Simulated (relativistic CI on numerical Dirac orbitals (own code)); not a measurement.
Method of calculation: Dirac-Coulomb-Breit CI, KLI orbitals optimised for each configuration, model QED, valence Slater integrals scaled by 0.85, P86 correlation energy added to each configuration (own radial code, finite nucleus).

Configurations in the expansion (outside the closed core [Xe] 4f14 5d10 6s2): 5f11 6p6, 5f10 6p6 7s, 5f10 6p6 6d, 5f10 6p6 7p, 5f9 6p6 6d 7s, 5f9 6p6 7s2, 5f10 6p6 8s, 5f10 6p6 7d, 5f11 6p5 6d, 5f10 6p6 9s, 5f13 6p4, 5f12 6p5. Levels of other configurations are missing.

For a near-neutral ion this model can misplace configurations by up to about 10,000 cm⁻¹ (more where the count of f electrons changes) and terms by 10 to 25 % of their spread. Rates follow the energies as ν³ (E1, M1) or ν⁵ (E2), so they and the lifetimes can be off by large factors. The fine structure of a lone outer electron comes out too small, for d and f at times inverted, and misplaced configurations move strength between like terms.

Outline of the computed level scheme of Es III. Lowest level of each configuration: 5f11 6p6 4I°_15/2 at 0.0000 eV; 5f10 6p6 7s 6I_17/2 at 1.8807 eV; 5f10 6p6 6d 6H_15/2 at 2.4222 eV.

Rates of lines that live on the mixing of spin multiplicities can be off by large factors.

LS names give the leading component of a level, which can be under half, so a name can repeat, a term be missing and a line seem to break the LS rules.

The calculation behind this took 35 s of wall time on one thread (processor not recorded).
